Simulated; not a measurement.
`[NH2][Ga]([NH2])[O][SiH3]` + `C[SiH](O)S` → `[NH2][Ga]([NH2])[OH]` + `C[SiH](S)O[SiH3]`  (redistribution)

Computed with an electronic-structure code on PBE0-D4/def2-TZVP structures; ΔE is electronic, products minus reactants. CBS: MP2 limit from def2 TZ/QZ plus the TZ coupled-cluster correction, frozen cores. Functionals use def2-TZVPP. B3LYP here is the variant with VWN-RPA as its local correlation; programs differ in this. For Ga outer-core shells are correlated without core-valence functions, which leaves a few kJ/mol of doubt a bond. Scalar relativity is left out up to krypton. Each species was taken in one conformer, which may not be the lowest.

`[NH2][Ga]([NH2])[O][SiH3]`:

```xyz
12

N     1.139    1.410   -0.802
Ga   -0.141    0.808    0.329
N    -1.129    1.801    1.471
O    -0.485   -0.945    0.342
Si   -0.008   -2.265   -0.472
H     1.460    0.822   -1.553
H     1.221    2.384   -1.039
H    -0.856    2.732    1.736
H    -1.640    1.343    2.207
H     0.821   -3.150    0.392
H    -1.191   -3.036   -0.940
H     0.810   -1.903   -1.671
```

`C[SiH](O)S`:

```xyz
10

C     0.357    0.352   -1.285
Si   -0.363    0.273    0.419
O     0.895    0.523    1.450
S    -1.372   -1.573    0.818
H    -0.425    0.237   -2.038
H     0.855    1.312   -1.441
H     1.095   -0.440   -1.429
H    -1.447    1.271    0.623
H     0.722    0.388    2.383
H    -0.317   -2.343    0.501
```

`[NH2][Ga]([NH2])[OH]`:

Z-matrix (Å, degrees):
```
N
Ga 1 1.814
H 1 1.007 2 118.9
H 1 1.006 2 121.1 3 -144.3
N 2 1.821 1 123.6 3 163.8
O 2 1.788 1 115.3 3 -16.1
H 5 1.006 2 120.7 1 161.7
H 5 1.007 2 120.4 1 16.6
H 6 0.958 2 114.4 1 -177.7
```

`C[SiH](S)O[SiH3]`:

Cartesian coordinates in Å:
```
C -1.787 0.663 0.863
Si -0.800 -0.008 -0.555
S -0.792 -2.138 -0.330
O 0.722 0.591 -0.541
Si 2.220 0.202 0.005
H -1.780 1.756 0.841
H -2.824 0.323 0.810
H -1.367 0.339 1.818
H -1.381 0.348 -1.871
H -0.246 -2.369 -1.536
H 2.182 -0.134 1.452
H 2.763 -0.957 -0.750
H 3.091 1.383 -0.206
```

```tsv
level	ΔE (kcal/mol)	difference from CCSD(T)/CBS
PBE-D4	0.9	0.2
r2SCAN-D4	1.2	0.5
PBE0-D4	1.1	0.4
B3LYP-D4	0.8	0.1
ωB97X-V	1.1	0.4
ωB97M-V	1.1	0.4
B2PLYP	1.3	0.6
PBE	1.4	0.7
r2SCAN	1.4	0.7
PBE0	1.5	0.8
B3LYP	1.4	0.7
HF/def2-TZVPP	1.9	1.2
MP2/def2-TZVPP	1.1	0.4
SCS-MP2/def2-TZVPP	1.2	0.5
CCSD/def2-TZVPP	1.4	0.7
CCSD(T)/def2-TZVPP	1.3	0.6
HF/def2-QZVPP	1.8	1.1
MP2/def2-QZVPP	0.8	0.1
SCS-MP2/def2-QZVPP	0.9	0.2
HF/CBS(def2)	1.8	1.1
MP2/CBS(def2)	0.6	-0.1
CCSD/CBS(def2)	0.8	0.1
CCSD(T)/CBS	0.7	0
```

Largest T1 diagnostic among the species: 0.013.

CCSD(T)/CBS has its own doubt, a few kJ/mol and more with outer-core shells, so smaller differences from it don't rank the levels.

Wall-clock times of runs on species here (9 to 13 atoms): PBE-D4/def2-TZVPP single point (4 runs), 1.6 to 4.2 s each; r2SCAN-D4/def2-TZVPP single point (4 runs), 3.2 to 8.5 s each; B97M-V/def2-TZVPP single point (3 runs), 6 to 12 s each; wB97M-V/def2-TZVPP single point (4 runs), 7.5 to 23 s each; PBE0-D4/def2-TZVP relaxation (4 runs), 18 s to 6.5 min each; CCSD(T)/def2-TZVPP single point (4 runs), 84 s to 6.6 min each. They ran on 2 to 4 threads of Arm Neoverse V1 or Arm Neoverse V2. The hosts were shared, and the program was a development build.
